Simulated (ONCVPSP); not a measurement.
**Logarithmic derivatives: curium (Cm), ONCV**

curium (Cm), optimised norm-conserving Vanderbilt (ONCV), made with ONCVPSP 4.0.1 (LDA (Perdew-Wang 92), fully relativistic). Core [Xe] 4f14, reference 5d10 5f7 6s2 6p6 6d1 7s1.75 7p0.25. Waves: 6s+7s: rc 2.30 bohr, ncon 4, nbas 7, qcut 6.5 1/bohr, 3 projectors, debl 1.4 Ha; 6p+7p: rc 2.25 bohr, ncon 4, nbas 7, qcut 5.6 1/bohr, 3 projectors, debl 1.9 Ha; 5d+6d: rc 1.35 bohr, ncon 4, nbas 9, qcut 13.7 1/bohr, 3 projectors, debl 1.2 Ha; 5f: rc 1.60 bohr, ncon 4, nbas 8, qcut 12 1/bohr, 2 projectors, debl 1 Ha. Local part: polynomial inside 0.95 bohr (lpopt 3, dvloc0 4 Ha). Core correction: Teter function, parameters optimised by the program.

Open shells are filled in proportion to 2j + 1.

The phase is arctan(r·R′/R) of the radial function R(r), unwrapped; energies in Ha, scanned from -6 to 5 Ha. A pole is an energy at which the radial function vanishes at the test radius. The pseudo phase is shifted by a multiple of π to meet the all-electron one at the reference energy, and phase errors are pseudo minus all-electron; the curves can meet again beyond the range given. Levels narrower than the energy grid can be missing from the lists of poles.

| channel | radius (bohr) | reference energy (Ha) | poles, all-electron | poles, pseudo | unbroken range about the reference energy with phases within 0.05 rad | phase error 1 Ha above the reference energy (rad) |
| --- | --- | --- | --- | --- | --- | --- |
| s | 2.33 | -0.18 | -1.91, 3.15 | -1.91, 3.15 | the whole range | +0.000 |
| p3/2 | 2.29 | -0.05 | -0.28 | -0.28 | the whole range | +0.000 |
| p1/2 | 2.29 | -0.07 | -0.99, 4.24 | -0.99, 4.21, 4.75 | below 4.6 | +0.000 |
| d5/2 | 1.37 | -0.08 | -3.69 | -3.69 | the whole range | +0.000 |
| d3/2 | 1.37 | -0.11 | -4.19 | -4.19 | the whole range | +0.000 |
| f7/2 | 1.63 | -0.24 | 0.52 | 0.52 | the whole range | -0.000 |
| f5/2 | 1.63 | -0.29 | 0.43 | 0.43 | the whole range | -0.000 |

Note: ghosts flagged at negative energy: s at -164.3 eV; GHOST(+) flagged for p3/2 at 58.4 eV, p1/2 at 127.9 eV. A true bound ghost makes a file unfit for plane-wave use.

Phases in the p3/2 channel:

```
E (Ha)  all-electron  pseudo
 -5.96         1.412   1.412
 -5.68         1.407   1.407
 -5.40         1.401   1.401
 -5.12         1.394   1.394
 -4.84         1.387   1.387
 -4.56         1.378   1.378
 -4.28         1.368   1.368
 -4.00         1.357   1.357
 -3.72         1.343   1.343
 -3.44         1.327   1.327
 -3.16         1.306   1.306
 -2.88         1.279   1.279
 -2.60         1.243   1.243
 -2.32         1.190   1.190
 -2.04         1.103   1.103
 -1.76         0.935   0.935
 -1.48         0.503   0.503
 -1.20        -0.533  -0.533
 -0.92        -1.189  -1.189
 -0.64        -1.427  -1.427
 -0.36        -1.547  -1.547
 -0.08        -1.626  -1.626
  0.20        -1.691  -1.691
  0.48        -1.755  -1.755
  0.76        -1.831  -1.831
  1.04        -1.935  -1.935
  1.32        -2.108  -2.108
  1.60        -2.456  -2.456
  1.88        -3.164  -3.164
  2.16        -3.868  -3.862
  2.44        -4.209  -4.208
  2.72        -4.374  -4.374
  3.00        -4.469  -4.469
  3.28        -4.531  -4.530
  3.56        -4.574  -4.574
  3.84        -4.608  -4.608
  4.12        -4.635  -4.635
  4.40        -4.657  -4.657
  4.68        -4.677  -4.676
  4.96        -4.694  -4.694
```

Timing: the ONCVPSP run behind this took 21 s on one thread (processor not recorded).
